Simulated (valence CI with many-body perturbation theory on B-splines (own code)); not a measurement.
Ac58+: electric-dipole lines

Level of theory: configuration interaction combined with many-body perturbation theory (CI+MBPT): three valence electrons over a frozen Dirac-Fock core [Ar] 3d10, radial functions for each j: 11 s, 11 p, 9 d, 7 f, 5 g, 2 h, 1 i, with the one-electron correlation potential Σ1 (screened to all orders), the two-electron term Σ2, the three-electron term Σ3, Breit, model QED; selected single and double excitations, second order for the rest (own B-spline code, finite nucleus).

The last digits are not significant, and no measured levels were compared; by estimate large intervals hold to a few tenths of a per cent, small ones and those within an open d or f shell to about a per cent.

Lines 51 to 100 of 281 in falling wavelength, among levels below 1099.7 eV, chosen from the strongest by gf and those to the six lowest levels. Wavelengths and rates use the calculated energies. Electric multipoles are in the length gauge, E1 and E2 with the static RPA response of the core. Weak lines are less certain than strong ones. Lines between different terms over intervals too small for the method are left out, as are lines whose strength nearly cancels. The highest levels of a list are the least certain.

Levels are named by their leading jj configuration (3d3/2^4 stands for four electrons in 3d with j = 3/2), which in mixed levels can hold well under half, so a name can repeat and another be missing. Letters in brackets count levels of one name in rising energy.

```csv
λ vac (Å),Upper,Lower,A (s⁻¹),S (a.u.) with core polarisation,S without
81.50,(4p1/2 4p3/2 4d5/2) J=7/2 [b],(4s 4p3/2 4d5/2) J=7/2 [a],2.49e+10,5.33e-02,5.62e-02
81.34,(4p1/2 4p3/2^2) J=3/2,(4s 4p3/2^2) J=5/2,7.51e+10,7.98e-02,8.43e-02
81.31,(4p1/2 4p3/2 4d5/2) J=5/2 [b],(4s 4p3/2 4d5/2) J=7/2 [a],4.14e+10,6.58e-02,6.95e-02
81.13,(4p1/2^2 4p3/2) J=3/2,(4s 4p1/2 4p3/2) J=5/2,1.04e+11,1.09e-01,1.15e-01
80.49,(4p1/2 4p3/2^2) J=5/2,(4s 4p3/2^2) J=5/2,4.71e+10,7.27e-02,7.67e-02
79.45,(4p1/2 4p3/2 4d5/2) J=9/2,(4s 4p3/2 4d5/2) J=9/2,4.61e+10,1.14e-01,1.21e-01
79.12,(4p1/2 4p3/2 4d3/2) J=5/2 [b],(4s 4p3/2 4d3/2) J=7/2,7.98e+10,1.17e-01,1.23e-01
77.60,(4p1/2^2 4d3/2) J=3/2,(4s 4p1/2 4d3/2) J=3/2 [a],2.91e+10,2.69e-02,2.83e-02
77.56,(4p1/2 4p3/2 4d3/2) J=3/2 [b],(4s 4p3/2 4d3/2) J=5/2 [a],5.07e+10,4.67e-02,4.92e-02
75.50,(4p1/2^2 4p3/2) J=3/2,(4s 4p1/2 4p3/2) J=3/2 [a],2.67e+10,2.27e-02,2.39e-02
69.12,(4s 4p1/2 4d3/2) J=3/2 [a],(4s 4p1/2 4p3/2) J=3/2 [b],3.00e+10,1.95e-02,2.05e-02
65.27,(4s 4p1/2 4d3/2) J=5/2,(4s 4p1/2 4p3/2) J=3/2 [b],5.89e+09,4.85e-03,5.11e-03
64.71,(4p1/2 4p3/2 4d3/2) J=5/2 [a],(4p1/2 4p3/2^2) J=5/2,4.36e+10,3.50e-02,3.67e-02
63.69,(4s 4p1/2 4d3/2) J=3/2 [a],(4s 4p1/2 4p3/2) J=5/2,9.99e+09,5.09e-03,5.36e-03
61.50,(4p1/2^2 4d3/2) J=3/2,(4p1/2^2 4p3/2) J=3/2,6.27e+10,2.88e-02,3.02e-02
60.41,(4s 4p1/2 4d3/2) J=5/2,(4s 4p1/2 4p3/2) J=5/2,4.17e+10,2.72e-02,2.85e-02
60.17,(4s 4p1/2 4d3/2) J=3/2 [a],(4s 4p1/2 4p3/2) J=3/2 [a],1.11e+10,4.76e-03,4.99e-03
59.94,(4s 4p1/2 4d3/2) J=1/2,(4s 4p1/2 4p3/2) J=3/2 [b],4.21e+09,8.95e-04,9.32e-04
59.14,(4s 4p1/2 4d3/2) J=3/2 [b],(4s 4p1/2 4p3/2) J=3/2 [b],1.16e+10,4.75e-03,4.98e-03
57.23,(4s 4p1/2 4d3/2) J=5/2,(4s 4p1/2 4p3/2) J=3/2 [a],1.70e+09,9.45e-04,9.86e-04
57.20,(4s^2 4d3/2) J=3/2,(4s^2 4p3/2) J=3/2,2.01e+10,7.44e-03,7.77e-03
55.12,(4s 4p1/2 4d3/2) J=3/2 [b],(4s 4p1/2 4p3/2) J=5/2,1.39e+09,4.58e-04,4.74e-04
53.09,(4s 4p1/2 4d3/2) J=1/2,(4s 4p1/2 4p3/2) J=3/2 [a],1.29e+10,1.91e-03,2.00e-03
52.55,(4s 4p1/2 4f7/2) J=5/2,(4s 4p1/2 4d5/2) J=3/2,3.53e+11,1.52e-01,1.59e-01
52.46,(4s 4p1/2 4d3/2) J=3/2 [b],(4s 4p1/2 4p3/2) J=3/2 [a],2.93e+10,8.35e-03,8.73e-03
52.45,(4s 4p1/2 4f7/2) J=7/2 [b],(4s 4p1/2 4d5/2) J=5/2 [b],2.77e+11,1.58e-01,1.64e-01
52.06,(4s 4p1/2 4f7/2) J=5/2,(4s 4p1/2 4d5/2) J=5/2 [b],6.29e+10,2.63e-02,2.75e-02
51.81,(4s^2 4f7/2) J=7/2,(4s^2 4d5/2) J=5/2,3.53e+11,1.94e-01,2.02e-01
51.61,(4p1/2^2 4f7/2) J=7/2,(4p1/2^2 4d5/2) J=5/2,2.77e+11,1.50e-01,1.57e-01
51.58,(4s 4p1/2 4f7/2) J=7/2 [a],(4s 4p1/2 4d5/2) J=5/2 [a],3.27e+11,1.77e-01,1.85e-01
51.44,(4s 4p1/2 4f7/2) J=9/2,(4s 4p1/2 4d5/2) J=7/2,2.71e+11,1.82e-01,1.90e-01
50.78,(4s 4p1/2 4f7/2) J=7/2 [b],(4s 4p1/2 4d5/2) J=7/2,5.10e+10,2.64e-02,2.76e-02
50.69,(4s 4p1/2 4d5/2) J=5/2 [a],(4s 4p1/2 4p3/2) J=3/2 [b],8.09e+09,3.12e-03,3.26e-03
50.04,(4s 4p3/2 4d5/2) J=3/2 [a],(4s 4p3/2^2) J=3/2,2.16e+11,5.35e-02,5.60e-02
49.20,(4s 4p3/2 4d5/2) J=3/2 [a],(4s 4p3/2^2) J=1/2,6.79e+10,1.60e-02,1.67e-02
48.01,(4p1/2 4p3/2 4d5/2) J=3/2 [a],(4p1/2 4p3/2^2) J=3/2,3.22e+11,7.04e-02,7.37e-02
48.00,(4p1/2 4p3/2 4d5/2) J=5/2 [a],(4p1/2 4p3/2^2) J=5/2,3.02e+11,9.89e-02,1.04e-01
47.71,(4s 4p1/2 4d5/2) J=5/2 [a],(4s 4p1/2 4p3/2) J=5/2,2.33e+10,7.50e-03,7.86e-03
47.61,(4s 4p1/2 4d5/2) J=3/2,(4s 4p1/2 4p3/2) J=1/2,4.86e+11,1.03e-01,1.08e-01
47.57,(4s 4p1/2 4d5/2) J=5/2 [b],(4s 4p1/2 4p3/2) J=3/2 [b],4.53e+11,1.45e-01,1.51e-01
47.17,(4s 4p1/2 4d5/2) J=3/2,(4s 4p1/2 4p3/2) J=3/2 [b],1.52e+11,3.14e-02,3.29e-02
46.86,(4p1/2^2 4d5/2) J=5/2,(4p1/2^2 4p3/2) J=3/2,5.17e+11,1.57e-01,1.65e-01
46.69,(4p1/2 4p3/2 4d5/2) J=3/2 [b],(4p1/2 4p3/2^2) J=1/2,5.49e+11,1.10e-01,1.15e-01
46.69,(4s 4p3/2 4d5/2) J=5/2 [a],(4s 4p3/2^2) J=5/2,5.16e+11,1.55e-01,1.63e-01
46.63,(4p1/2 4p3/2 4d5/2) J=1/2,(4p1/2 4p3/2^2) J=1/2,7.83e+11,7.84e-02,8.22e-02
46.44,(4s 4p3/2 4d5/2) J=1/2,(4s 4p3/2^2) J=1/2,8.49e+11,8.39e-02,8.80e-02
46.29,(4s 4p3/2 4d5/2) J=3/2 [b],(4s 4p3/2^2) J=3/2,1.10e+11,2.16e-02,2.26e-02
46.24,(4s 4p1/2 4d5/2) J=7/2,(4s 4p1/2 4p3/2) J=5/2,5.50e+11,2.14e-01,2.24e-01
46.06,(4s^2 4d5/2) J=5/2,(4s^2 4p3/2) J=3/2,7.18e+11,2.08e-01,2.18e-01
45.79,(4s 4p1/2 4f5/2) J=5/2 [b],(4s 4p1/2 4d3/2) J=3/2 [b],3.01e+11,8.56e-02,8.94e-02
```

Time and hardware: the run behind this needed 81 s (wall time) on one thread of Intel Xeon 6975P-C (Granite Rapids). The host was shared with other jobs, which can slow a run.
